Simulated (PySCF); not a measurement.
Intended: C3H2N (SMILES C=[C-]C#N), charge -1, singlet, at a GFN2-xTB geometry, PySCF with DF-MP2/cc-pVDZ.

Input for PySCF:
```python
from pyscf import gto, scf, mp

mol = gto.M(
    atom='''
C    -0.12059477   -1.69585943    0.00866156
C     0.47895936   -0.51486817    0.00668191
C    -0.03651961    0.73711114   -0.00446379
H    -1.21576023   -1.89347303    0.00117367
H     0.46167312   -2.62351069    0.01849443
N    -0.16814039    1.90838321   -0.01213517
''',
    basis='cc-pvdz',
    charge=-1,
    verbose=4,
)

mf = scf.RHF(mol)
mf = mf.density_fit(auxbasis='def2-universal-jkfit')
mf.kernel()

pt = mp.MP2(mf)
pt.kernel()
print('E(MP2) = %.10f' % pt.e_tot)
```

Output, abridged:

```
PySCF version 2.14.0

[INPUT] verbose = 4
[INPUT] num. atoms = 6
[INPUT] num. electrons = 28
[INPUT] charge = -1
[INPUT] spin (= nelec alpha-beta = 2S) = 0
[INPUT] symmetry False subgroup None
[INPUT] Mole.unit = angstrom
[INPUT] Symbol           X                Y                Z      unit          X                Y                Z       unit  Magmom
[INPUT]  1 C     -0.120594770000  -1.695859430000   0.008661560000 AA   -0.227891087355  -3.204709868461   0.016367976211 Bohr   0.0
[INPUT]  2 C      0.478959360000  -0.514868170000   0.006681910000 AA    0.905102015197  -0.972959831556   0.012626979889 Bohr   0.0
[INPUT]  3 C     -0.036519610000   0.737111140000  -0.004463790000 AA   -0.069012061076   1.392938177966  -0.008435340578 Bohr   0.0
[INPUT]  4 H     -1.215760230000  -1.893473030000   0.001173670000 AA   -2.297453867838  -3.578145450950   0.002217914861 Bohr   0.0
[INPUT]  5 H      0.461673120000  -2.623510690000   0.018494430000 AA    0.872435755873  -4.957716688969   0.034949407530 Bohr   0.0
[INPUT]  6 N     -0.168140390000   1.908383210000  -0.012135170000 AA   -0.317739287578   3.606321607618  -0.022932147775 Bohr   0.0

nuclear repulsion = 82.9466650777112
number of shells = 26
number of NR pGTOs = 118
number of NR cGTOs = 66
basis = cc-pvdz
ecp = {}

******** <class 'pyscf.df.df_jk.DFRHF'> ********
method = DFRHF
initial guess = minao
damping factor = 0
level_shift factor = 0
DIIS = <class 'pyscf.scf.diis.CDIIS'>
diis_start_cycle = 1
diis_space = 8
diis_damp = 0
SCF conv_tol = 1e-09
SCF conv_tol_grad = None
SCF max_cycles = 50
direct_scf = False
Set gradient conv threshold to 3.16228e-05
Initial guess from minao.
******** <class 'pyscf.df.df.DF'> ********
auxbasis = def2-universal-jkfit
init E= -169.749571997683
  HOMO = -0.174804791118662  LUMO = -0.00469146440377832  gap/eV = 4.62902
cycle= 1 E= -169.066891088355  delta_E= 0.683  |g|= 0.465  |ddm|= 2.59
  HOMO = -0.0428388533517698  LUMO = 0.322840187081328  gap/eV = 9.95063
cycle= 2 E= -169.114745088879  delta_E= -0.0479  |g|= 0.346  |ddm|= 0.816
  HOMO = -0.066395087951522  LUMO = 0.329496760849792  gap/eV = 10.77277
cycle= 3 E= -169.141083191091  delta_E= -0.0263  |g|= 0.071  |ddm|= 0.362
  HOMO = -0.0858177102333171  LUMO = 0.326297773977956  gap/eV = 11.21423
cycle= 4 E= -169.143364310988  delta_E= -0.00228  |g|= 0.0303  |ddm|= 0.162
  HOMO = -0.0809579759067325  LUMO = 0.329990238792808  gap/eV = 11.18247
cycle= 5 E= -169.143747827474  delta_E= -0.000384  |g|= 0.0103  |ddm|= 0.0521
  HOMO = -0.0821682695708792  LUMO = 0.330484376109188  gap/eV = 11.22885
cycle= 6 E= -169.143828992768  delta_E= -8.12e-05  |g|= 0.00424  |ddm|= 0.0328
  HOMO = -0.08322303559319  LUMO = 0.330138262767854  gap/eV = 11.24813
cycle= 7 E= -169.14384824144  delta_E= -1.92e-05  |g|= 0.00207  |ddm|= 0.0131
  HOMO = -0.0835114562253474  LUMO = 0.330269930011382  gap/eV = 11.25957
cycle= 8 E= -169.143852901139  delta_E= -4.66e-06  |g|= 0.000817  |ddm|= 0.00592
  HOMO = -0.0835866877589559  LUMO = 0.330310885304685  gap/eV = 11.26273
cycle= 9 E= -169.143853916379  delta_E= -1.02e-06  |g|= 0.000342  |ddm|= 0.00298
  HOMO = -0.0836518810244931  LUMO = 0.330284280663367  gap/eV = 11.26378
cycle= 10 E= -169.143854119106  delta_E= -2.03e-07  |g|= 0.000124  |ddm|= 0.00158
  HOMO = -0.0836382249175114  LUMO = 0.33031026773057  gap/eV = 11.26411
cycle= 11 E= -169.143854137522  delta_E= -1.84e-08  |g|= 2.75e-05  |ddm|= 0.000479
  HOMO = -0.0836357869264952  LUMO = 0.3303131621219  gap/eV = 11.26412
cycle= 12 E= -169.143854138156  delta_E= -6.34e-10  |g|= 7.61e-06  |ddm|= 8.68e-05
  HOMO = -0.0836354109284949  LUMO = 0.330313400798997  gap/eV = 11.26412
Extra cycle  E= -169.143854138176  delta_E= -2.02e-11  |g|= 4.36e-06  |ddm|= 1.56e-05
converged SCF energy = -169.143854138176

******** <class 'pyscf.mp.dfmp2.DFRMP2'> ********
nocc = 14, nmo = 66
E(DFRMP2) = -169.698225743524  E_corr = -0.554371605347571
E(SCS-DFRMP2) = -169.681988624685  E_corr = -0.538134486508388
E_corr(same-spin) = -0.146667046048497
E_corr(oppo-spin) = -0.407704559299074
E(MP2) = -169.6982257435
```

Problem. Find the mistake and give the fix.

Solution. frozen was left out, so core electrons are correlated in a valence basis. The run ends without an error, but with the wrong result: -169.69823 Eh against -169.68878 Eh for the correct input (-5.93 kcal/mol). Signs: MP2 correlation energy -0.5544 Eh in place of -0.5449 Eh. Mend: frozen=4.
```diff
-pt = mp.MP2(mf)
+pt = mp.MP2(mf, frozen=4)
 pt.kernel()
```
